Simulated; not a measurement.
Pd3+, configuration [Kr] 4d7 (the NIST ground configuration). Method: Dirac Kohn-Sham, BLYP, spin-unpolarised, spherical densities, point nucleus; open shells fill j = l - 1/2 first; computed with a radial shooting solver on a logarithmic mesh with Libxc functionals.

Normalised radial functions P(r) = r R(r) (large component), r in bohr:

r          3d3/2   3d5/2
0.001088  0.0000  0.0000
0.001417  0.0000  0.0000
0.001845  0.0000  0.0000
0.002403  0.0001  0.0000
0.003129  0.0001  0.0001
0.004074  0.0002  0.0002
0.005305  0.0005  0.0004
0.006908  0.0010  0.0008
0.008995  0.0020  0.0017
0.01171   0.0041  0.0035
0.01525   0.0083  0.0073
0.02002   0.0170  0.0154
0.02607   0.0336  0.0309
0.03394   0.0650  0.0608
0.0442    0.1220  0.1156
0.05755   0.2208  0.2113
0.07494   0.3809  0.3678
0.09758   0.6186  0.6018
0.1271    0.9321  0.9127
0.1654    1.2813  1.2621
0.2154    1.5767  1.5619
0.2805    1.6994  1.6930
0.3653    1.5638  1.5672
0.4756    1.1930  1.2033
0.6193    0.7266  0.7383
0.8064    0.3372  0.3456
1.05      0.1118  0.1159
1.367     0.0245  0.0257
1.78      0.0032  0.0034
2.318     0.0002  0.0002
3.019     0.0000  0.0000
3.931     0.0000  0.0000

3d3/2: eigenvalue -370.19 eV, 0 radial nodes, <r> = 0.356 bohr, 90 % of the charge inside 0.564 bohr. 3d5/2: eigenvalue -364.64 eV, 0 radial nodes, <r> = 0.359 bohr, 90 % of the charge inside 0.569 bohr.

Run time: the run behind this took 0.11 s of wall time on one thread (processor not recorded).
